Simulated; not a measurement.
Program: an electronic-structure code.

The input (input.yaml):

```yaml
crystal:
  periodic: [false, false, false]
  atoms:
    - { symbol: Ge, position_ang: [-0.049988, -0.044096, -0.141952] }
    - { symbol: H, position_ang: [-0.195461, -0.378752, 1.340814] }
    - { symbol: C, position_ang: [1.906456, 0.043464, -0.532564] }
    - { symbol: H, position_ang: [2.480917, -0.816449, -0.073089] }
    - { symbol: H, position_ang: [1.981864, 0.019843, -1.637632] }
    - { symbol: H, position_ang: [2.478026, 0.829529, -0.01416] }
    - { symbol: C, position_ang: [-0.922062, 1.622162, -0.533041] }
    - { symbol: H, position_ang: [-1.913338, 1.618365, -0.121212] }
    - { symbol: H, position_ang: [-0.254771, 2.495266, -0.347974] }
    - { symbol: H, position_ang: [-1.246852, 1.800156, -1.625843] }
    - { symbol: H, position_ang: [-0.64115, -1.193448, -1.139923] }
basis:
  gaussian: { orbitals: def2-SVP }
hamiltonian:
  xc: hf
md:
  timestep: 1.0
  n_steps: 25
  ensemble: nve
  temperature: 500.0
  initial_velocities: maxwell_boltzmann
  seed: 143135
  masses: [{ species: H, mass: 3.016 }]
  friction: 0.01
```

Command:

```bash
$ dft run input.yaml --threads 1 --pin off --max-ram 2048MiB --backend cpu --events-out ev --progress --plain --runs-dir out
```

Task: What happens when this is run?

Result: The input was rejected before any iteration.

```
Error: invalid value for `md.friction`: only applies to ensemble: nvt_langevin or npt_langevin — drop it or switch ensemble
```

Cost: the run behind this (11 atoms in its input) lasted 0.02 s of wall time on one thread of Arm Neoverse V2. The host was shared, so the time is rough. The program was a development build.
